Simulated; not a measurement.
Polarisability of neutral dubnium, [Rn] 5f14 6d3 7s2, at imaginary frequency. Method: scalar-relativistic Kohn-Sham, LB94 model potential, spin-polarised, spherical densities, finite nucleus; open shells are filled with parallel spins first (spin-orbit coupling, left out, can overturn this in heavy ions); Fermi nuclear charge, rms radius 5.96 fm (estimated from 0.836 A^(1/3) + 0.57 fm); computed with a radial shooting solver on a logarithmic mesh with Libxc functionals. Response by self-consistent Sternheimer equations with the Hartree and adiabatic LDA kernel, the relativistic mass of each level held fixed and spin-orbit coupling left out.

| w (hartree) | alpha1(iw) (bohr^3) |
|---|---|
| 0.00266 | 59.36 |
| 0.0143 | 59.05 |
| 0.0360 | 57.45 |
| 0.0697 | 53.26 |
| 0.118 | 46.22 |
| 0.186 | 37.28 |
| 0.280 | 27.87 |
| 0.413 | 19.47 |
| 0.605 | 12.93 |
| 0.892 | 8.253 |
| 1.35 | 5.058 |
| 2.12 | 2.900 |
| 3.59 | 1.467 |
| 6.94 | 0.5754 |
| 17.5 | 0.1296 |

Static values: alpha1 = 59.37 bohr^3 (8.798 angstrom^3; uncoupled 117.6). C6 = 724.0, triple-dipole C9 = 28900 atomic units. One-pole (London) frequency 4 C6 / (3 alpha1^2) = 0.274 hartree, against 0.276 for minus the highest occupied eigenvalue. Recommended static value: 42 bohr^3 (Schwerdtfeger and Nagle, 2023 table).

Cost: the calculation behind this needed 2.8 s of wall time on one thread (processor not recorded).
